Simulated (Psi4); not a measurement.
How PBE-D3(BJ) and SAPT0 compare on the interaction energy at the lowest point of the other level's approach curve of weakly bound pairs.

Values in kJ/mol, from Psi4. Where two bases are given, the first is that of PBE-D3(BJ). SAPT0 is a level with its own limits. The orientations were chosen at GFN2-xTB, which favours that level's own wells.

```
system                                            basis  PBE-D3(BJ)  SAPT0  PBE-D3(BJ) − SAPT0
------------------------------  -----------------------  ----------  -----  ------------------
ClCl.[SiH4] singlet             def2-TZVP / jun-cc-pVDZ        -4.3   -1.6                -2.7
C#C.FF singlet                  def2-TZVP / jun-cc-pVDZ        -0.9   -0.3                -0.6
C=C.FC(F)F singlet              def2-TZVP / jun-cc-pVDZ        -8.2   -7.3                -0.9
CF.[SiH3]Cl singlet             def2-TZVP / jun-cc-pVDZ        -5.4   -3.2                -2.2
F[Si](F)(F)F.O singlet          def2-TZVP / jun-cc-pVDZ       -12.9  -13.5                 0.5
FB(F)F.N#N singlet              def2-TZVP / jun-cc-pVDZ        -4.0   -2.1                -1.9
C1CC1.O=S=O singlet             def2-TZVP / jun-cc-pVDZ       -10.7   -8.2                -2.6
FB(F)F.FC(F)F singlet           def2-TZVP / jun-cc-pVDZ        -6.0   -7.1                 1.0
[C-]#[O+].[SiH3][SiH3] singlet  def2-TZVP / jun-cc-pVDZ        -3.5   -1.3                -2.1
O=S=O.[SeH2] singlet            def2-TZVP / jun-cc-pVDZ        -5.8   -6.1                 0.3
```

The mean difference from SAPT0 is -1.1 kJ/mol (median -1.4) and the mean absolute one 1.5 kJ/mol (median 1.5); PBE-D3(BJ) lies above in 3 and below in 7 of 10 cases. It is closest for O=S=O.[SeH2] singlet (0.3), F[Si](F)(F)F.O singlet (0.5), C#C.FF singlet (-0.6) and furthest off for ClCl.[SiH4] singlet (-2.7), C1CC1.O=S=O singlet (-2.6), CF.[SiH3]Cl singlet (-2.2).
